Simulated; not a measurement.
Someone proposes this structure and relaxes it. GeF2(OH)2, start shape: trigonal monopyramidal, O at the apex.

```xyz
7

Ge    -0.2165     0.0000    -0.7250
O     -0.2165     0.0000     1.1680
H     -1.0956     0.0000     1.5779
O      1.6765     0.0000    -0.7250
H      2.0865     0.0000     0.1541
F     -1.1172     1.5601    -0.7250
F     -1.1172    -1.5601    -0.7250
```
Charge 0, spin multiplicity 1.

### Question
Does this structure survive relaxation with PBE0/def2-TZVP, restricted, and what comes out?

### Answer
After 10 energy evaluations the energy has fallen by 58.1 kcal/mol and the intended bonds are there, in a shape that is tetrahedral. The end point (Cs): first-order saddle, 89i cm⁻¹. The lowest imaginary mode moves mainly H5, H3. The symmetry of the start probably held the run here.
Displaced along the imaginary mode, the structure relaxes by a further 0.05 kcal/mol and now the bonds are those of the previous point, in a shape that is tetrahedral (now against before: another conformation, F–Ge–O–H torsions 38/78/95/151° against 58/123°). The end point (C1): minimum.

Final geometry:
Bonds (Å): Ge1–O2 1.741, Ge1–O4 1.732, Ge1–F6 1.706, Ge1–F7 1.715, O2–H3 0.961, O4–H5 0.961; angles (°): O2–Ge1–O4 110.5, O2–Ge1–F6 112.6, O2–Ge1–F7 109.2, O4–Ge1–F6 107.6, O4–Ge1–F7 112.3, F6–Ge1–F7 104.5, Ge1–O2–H3 113.6, Ge1–O4–H5 112.6.

Another start of this set ends 0.22 kcal/mol lower at this level (tetrahedral; that end against this one: another conformation, H–O–Ge–O torsions 152° against 27/162°; C2). Bonds are judged by distance (1.2 times the sum of covalent radii, 1.32 for bridging hydrogen, 1.5 where pieces are held stiffly; atoms across a flat four-ring of two O, N, S or halogen bridges, and doubly bridged s-block atoms, are not joined).
